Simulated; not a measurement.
Correlation energies from several functionals, in hartree. Species: Ir4+ [Xe] 4f14 5d5; Sr+ [Kr] 5s1; Ba [Xe] 6s2; Ne3+ [He] 2s2 2p3; Ca+ [Ar] 4s1. Method: non-relativistic Kohn-Sham, exchange-only B88, spin-polarised, spherical densities, point nucleus; computed with a radial shooting solver on a logarithmic mesh with Libxc functionals. Every spin shell is full or empty, so the densities are truly spherical. Functionals are evaluated on that one density, not self-consistently.

| functional | Ir4+ | Sr+ | Ba | Ne3+ | Ca+ |
|---|---|---|---|---|---|
| PW92 | -7.7143 | -3.4016 | -5.3541 | -0.51003 | -1.5354 |
| VWN5 | -7.7468 | -3.4170 | -5.3766 | -0.51297 | -1.5426 |
| Wigner | -3.8757 | -1.9384 | -2.9684 | -0.28106 | -0.95774 |
| Chachiyo | -7.6264 | -3.3540 | -5.2859 | -0.49333 | -1.5091 |
| PBE | -4.5021 | -1.8238 | -3.0064 | -0.19875 | -0.74839 |
| PBEsol | -5.0426 | -2.0842 | -3.4002 | -0.24080 | -0.87012 |
| P86 | -5.0547 | -2.0788 | -3.4203 | -0.22198 | -0.85533 |
| PW91 | -4.8393 | -1.9802 | -3.2466 | -0.22491 | -0.82066 |
| AM05 | -7.2705 | -3.1464 | -4.9931 | -0.45611 | -1.3970 |
| OP (B88) | -3.9038 | -1.7450 | -2.7442 | -0.22958 | -0.77408 |
| revTPSS | -4.5331 | -1.8519 | -3.0472 | -0.21121 | -0.76788 |
| SCAN | -4.5294 | -1.8256 | -3.0149 | -0.20106 | -0.74267 |
| r2SCAN | -4.5442 | -1.8411 | -3.0341 | -0.20251 | -0.74996 |

Time and hardware: 5 timed runs behind this took 0.13 to 0.38 s of wall time each (median 0.28 s), on one thread (processor not recorded).
